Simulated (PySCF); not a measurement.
Match the calculated data to a structure.

All candidates are C5H10O3.

| technique | computed result |
| --- | --- |
| Rotational structure | rotational constants A, B, C: 4.144, 0.973, 0.956 GHz [GFN2-xTB] |
| 13C NMR | chemical shifts (computed TMS as zero) by class: 214.8 (1 C), 98.7 (1 C), 75.5 (1 C), 56.5 (1 C), 22.7 (1 C) ppm [GIAO PBE0/pcSseg-1] |
| UV, first state | lowest singlet excitation: 4.39 eV (282 nm, f = 0.000) [TDDFT PBE0/def2-SVPD] |
| Triplet | lowest triplet excitation (Tamm–Dancoff): 3.82 eV [TDA PBE0/def2-SVPD] |
| UV, strongest line | among the 6 lowest singlet transitions: S4 at 6.91 eV (179 nm, f = 0.028) [TDDFT PBE0/def2-SVPD] |
| Dipole | 3.16 D [PBE0/def2-SVPD] |
| NMR, other nuclei | isotropic shieldings of nuclei other than C and H, by class: -327 (1 O), 270 (1 O), 289 (1 O) ppm [GIAO PBE0/pcSseg-1] |
| Polarisability | 73.8 au [PBE0/def2-SVPD] |

Electronic properties: PySCF, gas phase, density fitting. Levels stand in brackets. Isolated species at its GFN2-xTB geometry (one conformer only). NMR classes are plain means over equivalent atoms (diastereotopic ones count apart unless rotation or inversion swaps them), as if these changed places fast.

Question: Which candidate is it?
A. `CO[C@@H]1OC[C@H](C)O1`
B. `CCCOC(=O)OC`
C. `CO[C@H](C)OC(C)=O`
D. `COCOCC(C)=O`

Answer: D. It is `COCOCC(C)=O`. Numbering: `[CH3:1][O:2][CH2:3][O:4][CH2:5][C:6]([CH3:7])=[O:8]`. Its formula, C5H10O3, gives 1 degree of unsaturation: 0 rings and 1 π bond in the structure found. 5 carbons fall into 5 classes; from least to most shielded: ketone carbonyl carbon [C6] (214.8 ppm), sp3 carbon bearing two oxygens [C3] (98.7 ppm), sp3 carbon bound to oxygen [C5] (75.5 ppm), methoxy carbon [C1] (56.5 ppm), methyl carbon next to a carbonyl [C7] (22.7 ppm). The other shieldings belong to: -327 ppm, ketone oxygen [O8]; 270 ppm, ether oxygen [O4]; 289 ppm, ether oxygen [O2]. S1 is mainly HOMO→LUMO (weight 0.98); the largest Löwdin shares of the orbital it empties are 0.59 on the ketone oxygen, 0.12 on the ketone carbonyl carbon, 0.10 on the methyl carbon next to a carbonyl and 0.10 on the sp3 carbon bound to oxygen, of the orbital it fills 0.40 on the ketone carbonyl carbon, 0.30 on the ketone oxygen, 0.09 on the methyl carbon next to a carbonyl and 0.08 on the sp3 carbon bound to oxygen. The optimised geometry has point group C1 and is an asymmetric top.

The others, at the same levels:
- `CCCOC(=O)OC` fails: its computed 13C shifts are 163.7 (1 C), 73.5 (1 C), 56.3 (1 C), 25.7 (1 C), 11.2 (1 C) ppm, lowest singlet excitation is 7.14 eV (174 nm, f = 0.000) (against 4.39 eV) and lowest triplet excitation (Tamm–Dancoff) is 6.66 eV (against 3.82 eV).
- `CO[C@@H]1OC[C@H](C)O1` fails: its computed 13C shifts are 123.1 (1 C), 76.2 (1 C), 72.4 (1 C), 55.1 (1 C), 25.4 (1 C) ppm, rotational constant A is 3.493 GHz (against 4.144 GHz) and smallest rotational constant is 1.488 GHz (against 0.956 GHz).
- `CO[C@H](C)OC(C)=O` fails: its computed 13C shifts are 176.7 (1 C), 97.3 (1 C), 59.1 (1 C), 23.4 (1 C), 23.4 (1 C) ppm, rotational constant A is 2.951 GHz (against 4.144 GHz) and smallest rotational constant is 1.195 GHz (against 0.956 GHz).

Each candidate is one conformer, not necessarily the lowest. The conformers computed, where there is a choice (atom-mapped SMILES and torsion angles):
- `[CH3:1][O:2][CH2:3][O:4][CH2:5][C:6]([CH3:7])=[O:8]`: C1–O2–C3–O4 -67°, O2–C3–O4–C5 -66°, C3–O4–C5–C6 172°, O4–C5–C6–C7 4°
- `[CH3:1][CH2:2][CH2:3][O:4][C:5](=[O:6])[O:7][CH3:8]`: C1–C2–C3–O4 180°, C2–C3–O4–C5 180°, C3–O4–C5–O6 0°, O4–C5–O7–C8 180°
- `[CH3:1][O:2][C@H:3]([CH3:4])[O:5][C:6]([CH3:7])=[O:8]`: C1–O2–C3–C4 -171°, O2–C3–O5–C6 -104°, C3–O5–C6–C7 180°

The conformers of `CO[C@@H]1OC[C@H](C)O1` aren't listed.

Wall times with 18 atoms in the input: PBE0/pcSseg-1 NMR shielding (4 runs), 24 to 43 s each; TDDFT PBE0/def2-SVPD (2 runs), 49 to 77 s each. They ran on one thread of various AMD EPYC and Arm Neoverse processors (where recorded). Each time covers all that its run computed. Some hosts were shared with other jobs.
